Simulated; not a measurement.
Reactions of `CC[N](C)[GaH2]`.

Computed with an electronic-structure code on PBE0-D4/def2-TZVP structures; ΔE is electronic, products minus reactants. CBS: MP2 limit from def2 TZ/QZ plus the TZ coupled-cluster correction, frozen cores. This one scheme is used for every species. Functionals use def2-TZVPP. Triplets are unrestricted, without spin–orbit coupling. Elements past krypton have def2 core potentials. For Ga, Ge, Se, Sn outer-core shells are correlated without core-valence functions, which leaves a few kJ/mol of doubt a bond. Scalar relativity is left out up to krypton. One conformer a species, not always the lowest. Close contacts that the SMILES don't draw, and that count in the energies: Ga···O 2.21 Å in `OB[NH][GaH2]`.

```json
{"reaction": "`CC[N](C)[GaH2]` + `CCO` → `CC[O][GaH2]` + `CCNC`", "ωB97X-V (kcal/mol)": "-3.5", "CCSD(T)/CBS(def2) (kcal/mol)": "-1.4"}
{"reaction": "`CC[N](C)[GaH2]` + HCl → `CCCl` + `C[NH][GaH2]`", "ωB97X-V (kcal/mol)": "-2.0", "CCSD(T)/CBS(def2) (kcal/mol)": "-0.9"}
{"reaction": "`CC[N](C)[GaH2]` → `[CH2]` (triplet) + `C[N](C)[GaH2]`", "ωB97X-V (kcal/mol)": "107.2", "CCSD(T)/CBS(def2) (kcal/mol)": "105.3"}
{"reaction": "`CC[N](C)[GaH2]` + `[F][GeH3]` → `[F][GeH2][GaH2]` + `CCNC`", "ωB97X-V (kcal/mol)": "4.4", "CCSD(T)/CBS(def2) (kcal/mol)": "6.5"}
{"reaction": "`CC[N](C)[GaH2]` + `[F][AlH][SeH]` → `C[Se][AlH][F]` + `CC[NH][GaH2]`", "ωB97X-V (kcal/mol)": "-4.3", "CCSD(T)/CBS(def2) (kcal/mol)": "-4.4"}
{"reaction": "`CC[N](C)[GaH2]` + `NB(F)[SiH3]` → `CNB(F)[SiH3]` + `CC[NH][GaH2]`", "ωB97X-V (kcal/mol)": "0.3", "CCSD(T)/CBS(def2) (kcal/mol)": "1.1"}
{"reaction": "`CC[N](C)[GaH2]` + `N#CO` → `CCOC#N` + `C[NH][GaH2]`", "ωB97X-V (kcal/mol)": "-1.2", "CCSD(T)/CBS(def2) (kcal/mol)": "0.5"}
{"reaction": "`CC[N](C)[GaH2]` + `[NH2][Sn][OH]` → `C[O][Sn][NH2]` + `C[N](C)[GaH2]`", "ωB97X-V (kcal/mol)": "12.9", "CCSD(T)/CBS(def2) (kcal/mol)": "14.4"}
{"reaction": "`CC[N](C)[GaH2]` + H₂ → `C[N](C)[GaH2]` + CH₄", "ωB97X-V (kcal/mol)": "-15.8", "CCSD(T)/CBS(def2) (kcal/mol)": "-14.9"}
{"reaction": "`CC[N](C)[GaH2]` + `NBO` → `OB[NH][GaH2]` + `CCNC`", "ωB97X-V (kcal/mol)": "2.7", "CCSD(T)/CBS(def2) (kcal/mol)": "4.0"}
```

Largest T1 diagnostic: 0.017, for `C[O][Sn][NH2]`.

Wall-clock times of runs on species here (2 to 15 atoms): PBE0-D4/def2-TZVPP single point (24 runs), 0.05 to 6 s each on 2 to 4 threads; wB97X-V/def2-TZVPP single point (24 runs), 0.15 to 13 s each on 2 to 4 threads; PBE0-D4/def2-TZVP relaxation (24 runs), 0.15 to 76 s each on 2 to 4 threads; CCSD(T)/def2-TZVPP single point (24 runs), 0.1 s to 6.7 min each on 2 to 4 threads, plus one NVIDIA H100 GPU for 2 of the runs; PBE0-D4/def2-TZVP vibrational analysis (23 runs), 0.15 s to 5.7 min each on 2 to 4 threads. They ran on various AMD EPYC, Arm Neoverse and Intel Xeon processors (where recorded). Some hosts and some GPUs were shared, so the times are rough. The program was a development build.
